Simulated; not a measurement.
Reactions of `[CH3][AlH][CH2][SiH2]F`.

Calculated with an electronic-structure code (gas phase, PBE0-D4/def2-TZVP geometries, no zero-point term in ΔE). CBS: MP2 limit from def2 TZ/QZ plus the TZ coupled-cluster correction, frozen cores. This one scheme is used for every species, atoms too. DFT in def2-TZVPP. B3LYP here is the variant with VWN-RPA as its local correlation; programs differ in this. No spin–orbit coupling; open shells (•) take unrestricted orbitals. Spin–orbit coupling would lower the free atoms: a little for Al, C, F, Si. Elements past krypton have def2 core potentials. Bonds to Te are less sure, by a few kJ/mol each and by 10 to 20 or more in all where they break to atoms, as the def2 sets lack core-valence functions. Each species was taken in one conformer, which may not be the lowest.

```json
{"reaction": "`[CH3][AlH][CH2][SiH2]F` + `FCS` → `[CH3][AlH][S]CF` + `C[SiH2]F`", "CCSD(T)/CBS(def2) (kJ/mol)": "?"}
{"reaction": "`[CH3][AlH][CH2][SiH2]F` → `[CH3][AlH][SiH2]F` + `[CH2]` (triplet)", "CCSD(T)/CBS(def2) (kJ/mol)": "?"}
{"reaction": "`[CH3][AlH][CH2][SiH2]F` + `N[SiH3]` → `F[SiH2]N[SiH3]` + `[CH3][AlH][CH3]`", "CCSD(T)/CBS(def2) (kJ/mol)": "?"}
{"reaction": "`[CH3][AlH][CH2][SiH2]F` + `NCF` → `FCN[SiH2]F` + `[CH3][AlH][CH3]`", "CCSD(T)/CBS(def2) (kJ/mol)": "-39"}
{"reaction": "`[CH3][AlH][CH2][SiH2]F` + H₂ → `F[SiH2][CH2][AlH2]` + CH₄", "CCSD(T)/CBS(def2) (kJ/mol)": "-22"}
{"reaction": "`[CH3][AlH][CH2][SiH2]F` + NH₃ → `NC[SiH2]F` + `[CH3][AlH2]`", "CCSD(T)/CBS(def2) (kJ/mol)": "120"}
{"reaction": "`[CH3][AlH][CH2][SiH2]F` + H₂ → `F[SiH3]` + `[CH3][AlH][CH3]`", "CCSD(T)/CBS(def2) (kJ/mol)": "7"}
{"reaction": "`[CH3][AlH][CH2][SiH2]F` + `C[SiH2]N` → `C[SiH2]N[SiH2]F` + `[CH3][AlH][CH3]`", "CCSD(T)/CBS(def2) (kJ/mol)": "-60"}
{"reaction": "`[CH3][AlH][CH2][SiH2]F` → Al• + 2 C• + F• + 8 H• + Si•", "CCSD(T)/CBS(def2) (kJ/mol)": "4599"}
{"reaction": "`[CH3][AlH][CH2][SiH2]F` + `[SiH3][TeH]` → `[CH3][AlH][Te][SiH3]` + `C[SiH2]F`", "CCSD(T)/CBS(def2) (kJ/mol)": "-120"}
```

**Question.** Fill in the missing values. (Best estimate.)

**Answer.** The program gave: `[CH3][AlH][CH2][SiH2]F` + `FCS` → `[CH3][AlH][S]CF` + `C[SiH2]F`: -102.2 kJ/mol; `[CH3][AlH][CH2][SiH2]F` → `[CH3][AlH][SiH2]F` + `[CH2]` (triplet): +511.6 kJ/mol; `[CH3][AlH][CH2][SiH2]F` + `N[SiH3]` → `F[SiH2]N[SiH3]` + `[CH3][AlH][CH3]`: -57.8 kJ/mol.

Largest T1 diagnostic: 0.018, for Al•.

Wall-clock times of runs on species here (2 to 13 atoms): PBE0-D4/def2-TZVPP single point (22 runs), 0.05 to 5.5 s each on 2 to 4 threads; PBE0-D4/def2-TZVP relaxation (22 runs), 0.15 to 76 s each on 2 to 4 threads, plus one NVIDIA H100 GPU for one of the runs; CCSD(T)/def2-TZVPP single point (22 runs), 0.1 s to 4.8 min each on 2 to 4 threads, plus one NVIDIA H100 GPU for 2 of the runs; PBE0-D4/def2-TZVP vibrational analysis (17 runs), 0.15 s to 2.9 min each on 2 to 4 threads, plus one NVIDIA H100 GPU for one of the runs. They ran on various AMD EPYC and Arm Neoverse processors (where recorded). Some hosts and some GPUs were shared, so the times are rough. The program was a development build.
